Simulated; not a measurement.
Mo III, configuration [Ar] 3d10 4s1.75 4p6 4d4 5p0.25 (fractional occupations, a model configuration). Calculated with a radial shooting solver on a logarithmic mesh with Libxc functionals: Dirac Kohn-Sham, LDA (Slater exchange, Perdew-Wang correlation), spin-unpolarised, spherical densities, point nucleus; open shells are shared between the two j in proportion to 2j + 1.

Unscreened Slater integrals over Kohn-Sham orbitals (hartree). Large and small components are both included.

| integral | value |
|---|---|
| F0(5p3/2,5p3/2) | 0.26032 |
| F2(5p3/2,5p3/2) | 0.14129 |
| F0(5p3/2,5p1/2) | 0.26287 |
| G2(5p3/2,5p1/2) | 0.14243 |
| F0(5p3/2,4d5/2) | 0.31767 |
| F2(5p3/2,4d5/2) | 0.10465 |
| G1(5p3/2,4d5/2) | 0.050337 |
| G3(5p3/2,4d5/2) | 0.041387 |
| F0(5p3/2,4d3/2) | 0.31810 |
| F2(5p3/2,4d3/2) | 0.10387 |
| G1(5p3/2,4d3/2) | 0.049072 |
| G3(5p3/2,4d3/2) | 0.040583 |
| F0(5p1/2,5p1/2) | 0.26553 |
| F0(5p1/2,4d5/2) | 0.32310 |
| G3(5p1/2,4d5/2) | 0.044318 |
| F0(5p1/2,4d3/2) | 0.32354 |
| G1(5p1/2,4d3/2) | 0.053489 |
| F0(4d5/2,4d5/2) | 0.53306 |
| F2(4d5/2,4d5/2) | 0.26572 |
| F4(4d5/2,4d5/2) | 0.17293 |
| F0(4d5/2,4d3/2) | 0.53541 |
| F2(4d5/2,4d3/2) | 0.26686 |
| G2(4d5/2,4d3/2) | 0.26678 |
| G4(4d5/2,4d3/2) | 0.17363 |
| F0(4d3/2,4d3/2) | 0.53779 |
| F2(4d3/2,4d3/2) | 0.26805 |

Time and hardware: the run behind this took 0.18 s of wall time on one thread (processor not recorded).
